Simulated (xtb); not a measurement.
C₆H₁₃N₂, charge -1, singlet, at a GFN2-xTB geometry (a state made from the parent by changing its charge). Base run: xtb 6.7.1 with GFN0-xTB.

xtb was given this input:
```
$ xtb mol.xyz --gfn 0 --chrg -1 --json

# file mol.xyz
21

C      2.76223431    -0.40271592     0.32765510
C      1.46936417     0.40154621    -0.00781647
N      1.33319060     1.58300216    -0.20130324
N      0.37591117    -0.68518629    -0.08243453
C     -0.99701128    -0.23794214    -0.05375165
C     -1.21478666     0.67227941    -1.26352170
C     -1.32027801     0.56273240     1.22606954
C     -1.93163521    -1.46261756    -0.13204962
H      2.73107323    -0.78207938     1.35421029
H      3.62710688     0.25313712     0.22812393
H      2.87369900    -1.24958617    -0.35207147
H      0.53728627    -1.35386587     0.66846163
H     -2.20792034     1.12153472    -1.25154604
H     -0.42921295     1.43365436    -1.18845059
H     -1.07995329     0.11102370    -2.18585276
H     -2.34325817     0.94029435     1.21570473
H     -0.62069438     1.39532471     1.26224398
H     -1.18253712    -0.05744392     2.11372637
H     -1.68886069    -2.05588190    -1.01184483
H     -2.97321868    -1.14641250    -0.19592406
H     -1.81454586    -2.09410448     0.74987178
```

Variants of this job, named by their change:

```tsv
change	ΔE vs base (kJ/mol)	HOMO-LUMO gap (eV)
base	0.00	4.18
acc = 30	0.00	4.18
acc = 0.0001	0.00	4.18
file = coord	0.00	4.18
acc = 1000	0.00	4.18
etemp = 3000	-0.03	4.18
etemp = 5000	-1.44	4.18
```
